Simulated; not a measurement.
C8H19Al⁺, that is AlEt2(iBu) with one electron fewer. Total charge 1; doublet. Geometry PBE-D4/def2-SVP; atoms count from 1.

Cartesian coordinates in Å:
```
Al 0.143 0.204 0.393
C 0.297 1.623 -1.100
C 0.923 2.819 -0.411
H -0.779 1.746 -1.363
H 0.857 1.227 -1.967
H 0.915 3.676 -1.130
H 0.366 3.165 0.483
H 1.987 2.665 -0.138
C -0.088 0.550 2.297
C 1.217 0.970 3.012
H -0.511 -0.364 2.771
H -0.873 1.330 2.428
H 1.042 1.127 4.095
H 2.014 0.202 2.926
H 1.629 1.920 2.614
C 0.737 -1.548 -0.514
C -0.582 -2.058 -1.078
C -0.785 -1.709 -2.553
C -1.772 -1.614 -0.206
H 1.058 -2.023 0.445
H 1.582 -1.469 -1.222
H -0.527 -3.175 -0.988
H -0.879 -0.612 -2.701
H -1.710 -2.174 -2.945
H 0.063 -2.062 -3.173
H -1.905 -0.492 -0.249
H -1.679 -1.922 0.856
H -2.740 -2.000 -0.581
```

(1) Estimate the Mulliken populations from the PBE0/def2-TZVP orbitals of the program.

(2) Where does the spin sit?

(3) And the Mayer bond orders between heavy atoms (over 0.3)?

## Answers

(1) 
| atom | charge (e) | spin (α − β) |
| --- | --- | --- |
| Al1 | 0.28 | 0.09 |
| C2 | -0.29 | 0.37 |
| C3 | -0.39 | 0.01 |
| H4 | 0.19 | 0.01 |
| H5 | 0.19 | -0.01 |
| H6 | 0.19 | 0.05 |
| H7 | 0.17 | 0.00 |
| H8 | 0.17 | 0.01 |
| C9 | -0.34 | -0.01 |
| C10 | -0.40 | 0.00 |
| H11 | 0.15 | 0.00 |
| H12 | 0.16 | 0.00 |
| H13 | 0.17 | 0.00 |
| H14 | 0.14 | 0.00 |
| H15 | 0.14 | 0.00 |
| C16 | -0.30 | 0.41 |
| C17 | 0.03 | 0.00 |
| C18 | -0.42 | 0.00 |
| C19 | -0.39 | 0.01 |
| H20 | 0.20 | 0.02 |
| H21 | 0.19 | -0.01 |
| H22 | 0.15 | 0.05 |
| H23 | 0.14 | 0.00 |
| H24 | 0.17 | 0.00 |
| H25 | 0.16 | 0.00 |
| H26 | 0.16 | 0.00 |
| H27 | 0.18 | 0.00 |
| H28 | 0.19 | 0.00 |
Mulliken values depend strongly on the basis.

(2) Summed by element: Al 0.09, C 0.79, H 0.12, of 1 unpaired in all. Largest on single atoms: C16 0.41, C2 0.37, Al1 0.09.

(3) Al1–C2 0.78 (2.07 Å); Al1–C9 1.07 (1.95 Å); Al1–C16 0.77 (2.06 Å); C2–C3 1.02 (1.52 Å); C9–C10 0.98 (1.55 Å); C16–C17 0.97 (1.52 Å); C17–C18 1.00 (1.53 Å); C17–C19 0.98 (1.54 Å).
